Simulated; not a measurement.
Reactions of AlB2H7OSi (`B[SiH2][B](O)[AlH2]`).

Program: an electronic-structure code. Geometries: PBE0-D4/def2-TZVP. ΔE: electronic, gas phase. CCSD(T)/CBS is the MP2 limit (def2-TZVPP, def2-QZVPP) plus CCSD(T) − MP2 in def2-TZVPP, frozen cores. This one scheme is used for every species. Double bonds are as drawn, so ΔE can hold a change between cis and trans. DFT in def2-TZVPP. Elements past krypton have def2 core potentials. For Se, Te outer-core shells are correlated without core-valence functions, which leaves a few kJ/mol of doubt a bond. Scalar relativity is left out up to krypton. One conformer a species, not always the lowest. Close contacts that the SMILES don't draw, and that count in the energies: H···Al 1.95 Å in `CB[NH][AlH2]`.

```json
{"reaction": "`B[SiH2][B](O)[AlH2]` + `C/N=C/[SeH]` → `C/N=C\\[Se][AlH2]` + `B[SiH2]BO`", "ωB97M-V (eV)": "-1.70", "PBE-D4 (eV)": "-1.42", "CCSD/CBS(def2) (eV)": "-1.79"}
{"reaction": "`B[SiH2][B](O)[AlH2]` + `C[SiH2]F` → `B[SiH2][SiH](C)F` + `O[BH][AlH2]`", "ωB97M-V (eV)": "-0.20", "PBE-D4 (eV)": "-0.01", "CCSD/CBS(def2) (eV)": "-0.28"}
{"reaction": "`B[SiH2][B](O)[AlH2]` + `CB[TeH]` → `CB[Te][AlH2]` + `B[SiH2]BO`", "ωB97M-V (eV)": "-1.56", "PBE-D4 (eV)": "-1.25", "CCSD/CBS(def2) (eV)": "-1.66"}
{"reaction": "`B[SiH2][B](O)[AlH2]` + `CBN` → `CB[NH][AlH2]` + `B[SiH2]BO`", "ωB97M-V (eV)": "-1.26", "PBE-D4 (eV)": "-0.92", "CCSD/CBS(def2) (eV)": "-1.32"}
{"reaction": "`B[SiH2][B](O)[AlH2]` + `NC[SiH3]` → `NC[SiH2][AlH2]` + `B[SiH2]BO`", "ωB97M-V (eV)": "-0.39", "PBE-D4 (eV)": "-0.24", "CCSD/CBS(def2) (eV)": "-0.50"}
{"reaction": "`B[SiH2][B](O)[AlH2]` + BH₃ → `B[SiH2]B` + `O[BH][AlH2]`", "ωB97M-V (eV)": "-0.09", "PBE-D4 (eV)": "0.13", "CCSD/CBS(def2) (eV)": "-0.18"}
```

Give the CCSD(T)/CBS values in the same order. (An estimate is asked.)

Computed: -1.76, -0.21, -1.60, -1.27, -0.44, -0.10 eV.

Largest T1 diagnostic: 0.020, for `B[SiH2][B](O)[AlH2]`.

Wall times of runs on species here (4 to 13 atoms): PBE-D4/def2-TZVPP single point (15 runs), 0.65 to 3.3 s each; B97M-V/def2-TZVPP single point (11 runs), 1.1 to 13 s each; MP2/def2-QZVPP single point (14 runs), 3.4 to 28 s each; PBE0-D4/def2-TZVP vibrational analysis (11 runs), 3.5 s to 2.8 min each. They ran on 2 to 4 threads of various AMD EPYC, Arm Neoverse and Intel Xeon processors (where recorded). Some hosts were shared with other jobs. The program was a development build.
